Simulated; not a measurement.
Task: Isoelectronic series with 9 electrons, each ion in its NIST ground configuration. Method: Dirac Kohn-Sham, LDA (Slater exchange, Perdew-Wang correlation), spin-unpolarised, spherical densities, point nucleus; open shells are shared between the two j in proportion to 2j + 1; computed with a radial shooting solver on a logarithmic mesh with Libxc functionals. Total energies (hartree) and orbital eigenvalues (eV):

ion    configuration  E (hartree)      2p3/2      2p1/2
F       [He] 2s2 2p5    -99.18890   -11.2730   -11.3370
Cl8+    [He] 2s2 2p5   -432.21184  -376.6417  -378.5128
Mn16+   [He] 2s2 2p5  -1009.94614  -1180.969  -1192.287
As24+   [He] 2s2 2p5  -1837.99703  -2423.135  -2462.448
Nb32+   [He] 2s2 2p5  -2924.87293  -4105.589  -4208.135
In40+   [He] 2s2 2p5  -4282.37347  -6232.135  -6456.876
La48+   [He] 2s2 2p5   -5926.3534  -8807.784  -9246.375
Tb56+   [He] 2s2 2p5   -7877.8957  -11838.76  -12627.48
Ta64+   [He] 2s2 2p5  -10165.1250  -15332.52  -16668.80
Tl72+   [He] 2s2 2p5  -12826.1043  -19297.81  -21464.18
Ac80+   [He] 2s2 2p5  -15913.6875  -23744.65  -27145.16
Bk88+   [He] 2s2 2p5  -19504.2052  -28684.29  -33903.30

Estimate the row of Db96+ ([He] 2s2 2p5).

Result: E (hartree) -23714.4732; 2p3/2 -34129.07; 2p1/2 -42033.86.

Time and hardware: 13 timed runs behind this took 0.04 to 3.9 s of wall time each (median 0.04 s), on one thread of Intel Xeon Platinum 8488C. The hosts were shared with other jobs, which can slow a run.
